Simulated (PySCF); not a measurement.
Removal energies of No⁹²⁺ from EOM-IP-GCCSD

Reference: closed-shell No⁹²⁺, [Ne]; one electron is removed. Calculated with PySCF 2.14, two-component X2C-1e with screened spin-orbit coupling, an even-tempered Gaussian basis (16 s from 24 bohr⁻², ratio 2.6; 14 p from 31 bohr⁻², ratio 2.6; 6 d from 32 bohr⁻², ratio 2.8; 3 f from 650 bohr⁻², ratio 2.8); frozen 1s2; the 44 highest virtual spinors dropped; of the others 52 kept and the rest restored at second order. No Breit or QED terms. Binding energies in eV.

| level | Koopmans | second order | EOM-CCSD |
| --- | --- | --- | --- |
| 2s1/2 | 39218.5 | 39213.9 | 39214.0 |
| 2p1/2 | 38402.6 | 38398.1 | 38398.2 |
| 2p3/2 | 31740.1 | 31738.4 | 31738.4 |

For comparison, the ionisation energy of No⁹²⁺ is 31700 ± 400 eV (theoretical estimate listed by NIST; NIST Atomic Spectra Database, ionization energies).
